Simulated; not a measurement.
Consider the cleavage of the Si–Ge bond: `[GeH3][SiH]1CN1` + H₂S → `S[SiH]1CN1` + GeH₄.

Program: an electronic-structure code. Geometries: PBE0-D4/def2-TZVP. ΔE: electronic, gas phase. CBS: MP2 limit from def2 TZ/QZ plus the TZ coupled-cluster correction, frozen cores. This one scheme is used for every species. Functionals use def2-TZVPP. For Ge outer-core shells are correlated without core-valence functions, which leaves a few kJ/mol of doubt a bond. Scalar relativity is left out up to krypton. One conformer a species, not always the lowest.

```csv
level,ΔE (kcal/mol),difference from CCSD(T)/CBS
PBE-D4,-9.7,1.2
ωB97X-V,-11.7,-0.8
ωB97M-V,-12.0,-1.1
MP2/def2-TZVPP,-12.0,-1.1
SCS-MP2/def2-TZVPP,-12.0,-1.1
CCSD/def2-TZVPP,-10.8,0.1
CCSD(T)/def2-TZVPP,-10.6,0.3
HF/def2-QZVPP,-14.0,-3.1
MP2/def2-QZVPP,-12.3,-1.4
HF/CBS(def2),-14.0,-3.1
CCSD(T)/CBS,-10.9,0
```

Largest T1 diagnostic among the species: 0.013.

In def2-TZVPP, CCSD(T) changes the Hartree–Fock value by +3.2 kcal/mol (the triples alone add +0.2 kcal/mol) and MP2 changes it by +1.7 kcal/mol. From PBE to PBE0 (25 % exact exchange), in def2-TZVPP and without D4, ΔE moves by −0.9 kcal/mol.

CCSD(T)/CBS has its own doubt, a few kJ/mol and more with outer-core shells, so smaller differences from it don't rank the levels.

Wall-clock times of runs on species here (3 to 11 atoms): PBE-D4/def2-TZVPP single point (4 runs), 0.2 to 3.3 s each; CCSD(T)/def2-TZVPP single point (4 runs), 0.3 s to 3 min each. They ran on 2 to 4 threads of Arm Neoverse V1 or Intel Xeon Platinum 8259CL (where recorded). Some hosts were shared, and the program was a development build.
